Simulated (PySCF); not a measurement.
**A computed series [MH2]+**

Computed with PySCF 2.14.0, PBE0, def2-SVP on the ligands, density fitting, scalar-relativistic core potentials, no spin-orbit coupling, vacuum. Each member is relaxed from one template within its symmetry. Distances are means of the shortest metal–ligand contacts, charges and spins Mulliken's; removal energies are rigid, with the ligand's formal charge and no counterpoise, so too large; for an anion taken off a cation in vacuum most of it is the attraction of opposite charges, and multiply charged cations can part far more cheaply with an electron moved from ligand to metal. lcecp potentials hold a fixed number of 4f electrons in the core, out of states, spins and gaps.

```
metal      basis on the metal  point group  M–H (Å)  charge on M (e)  removal of one H (eV)  strongest infrared band, degenerate modes summed (cm⁻¹)  unstable modes (below −25 cm⁻¹)
   Ce  lcecp-1-SVP with ECP47          C2v    2.003             1.28                  14.98                                                     1581                                0
   Nd  lcecp-1-SVP with ECP49          C2v    1.958             1.19                  15.32                                                     1614                                0
   Lu  lcecp-1-SVP with ECP60          C2v    1.866             1.18                  16.22                                                     1692                                0
   Tl     def2-SVP with ECP60          D∞h    1.670             0.80                  20.18                                                     2072                                0
```

Question: Order these by the M–H distance, lowest first.
A. Lr, Stuttgart RSC 1997 with ECP60
B. Eu, lcecp-1-SVP with ECP52
C. Ho, lcecp-1-SVP with ECP56
D. Tb, lcecp-1-SVP with ECP54
E. Tm, lcecp-1-SVP with ECP58

Answer: A (1.865), E (1.881), C (1.898), D (1.917), B (1.938).

Question: What else do they give?

Answer: 
| metal | basis on the metal | point group | M–H (Å) | charge on M (e) | removal of one H (eV) | strongest infrared band, degenerate modes summed (cm⁻¹) | unstable modes (below −25 cm⁻¹) |
| --- | --- | --- | --- | --- | --- | --- | --- |
| Eu | lcecp-1-SVP with ECP52 | C2v | 1.938 | 1.24 | 15.50 | 1632 | 0 |
| Tb | lcecp-1-SVP with ECP54 | C2v | 1.917 | 1.23 | 15.70 | 1649 | 0 |
| Ho | lcecp-1-SVP with ECP56 | C2v | 1.898 | 1.19 | 15.89 | 1663 | 0 |
| Tm | lcecp-1-SVP with ECP58 | C2v | 1.881 | 1.16 | 16.06 | 1676 | 0 |
| Lr | Stuttgart RSC 1997 with ECP60 | C2v | 1.865 | 1.23 | 16.41 | 1725 | 0 |

From Ce to Lu the M–H distance shrinks by 0.14 Å, the lanthanide contraction, and the energy to remove one H rises by 1.25 eV.

One start shape was tried for each, so a minimum needn't be the lowest isomer.

Run times: 36 timed runs behind this (inputs of 3 atoms) took 0.1 to 16 s of wall time each (median 3.1 s), on 2 threads of various AMD EPYC, Arm Neoverse and Intel Xeon processors. The hosts were shared, so the times are rough.
